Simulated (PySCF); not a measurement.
# First hyperpolarisability: `O=Cc1csc(C(=O)Br)c1`, C6H3BrO2S

Cartesian coordinates in Å; atom numbers follow the order of the lines, from 1:
```xyz
13

O    -3.4127   -0.4813   -0.1506
C    -2.3377   -0.8028    0.2810
C    -1.0699   -0.1474   -0.0502
C    -0.9698    0.9298   -0.9093
S     0.6172    1.4829   -1.1080
C     1.2078    0.2615   -0.0220
C     2.5943    0.1105    0.3191
O     3.0979   -0.6815    1.0435
Br    3.7430    1.4458   -0.5887
C     0.1876   -0.5281    0.4582
H    -2.2219   -1.6478    0.9855
H    -1.7887    1.3997   -1.4203
H     0.3485   -1.3408    1.1440
```

Method used: quadratic response CAM-B3LYP/def2-SVPD first hyperpolarisability, Taylor convention, gas phase in PySCF 2.14.0. Geometry: GFN2-xTB.

The calculation is non-relativistic, which matters for the atoms heavier than Zn.

(1) Give β for the processes computed.

(2) Which lowest excitations, dipole and polarisabilities go with it?

Results:

(1) In 10⁻³⁰ esu, Taylor convention; the vector part is βᵢ = ⅓ Σⱼ (βᵢⱼⱼ + βⱼᵢⱼ + βⱼⱼᵢ); β∥ is 3/5 of the vector part along the dipole, the dipole points from − to +:
| process | λ (nm) | β vector norm | β∥ | β HRS | depolarisation ratio |
| --- | --- | --- | --- | --- | --- |
| static β(0;0,0) | ∞ | 2.78 | 1.52 | 1.54 | 2.71 |
| second harmonic β(−2ω;ω,ω) | 1907 | 3.06 | 1.69 | 1.68 | 2.73 |
| Pockels β(−ω;ω,0) | 1907 | 2.87 | 1.57 | – | – |
| second harmonic β(−2ω;ω,ω) | 1340 | 3.40 | 1.90 | 1.86 | 2.75 |
| Pockels β(−ω;ω,0) | 1340 | 2.96 | 1.63 | – | – |

(2) S1 3.89 eV (f = 0.000); S2 4.40 eV (f = 0.000); S3 4.64 eV (f = 0.118); dipole 0.97 D; isotropic α 119.6 au static, 120.2 au at 1907 nm, 120.8 au at 1340 nm, 122.0 au at 953.5 nm, 124.7 au at 670 nm.

Time and hardware: the PySCF run behind this (13 atoms in its input) needed 81 s (wall time) on one thread of Intel Xeon at 2.6 GHz, with a peak memory of 1.4 GiB. The host was shared with other jobs.
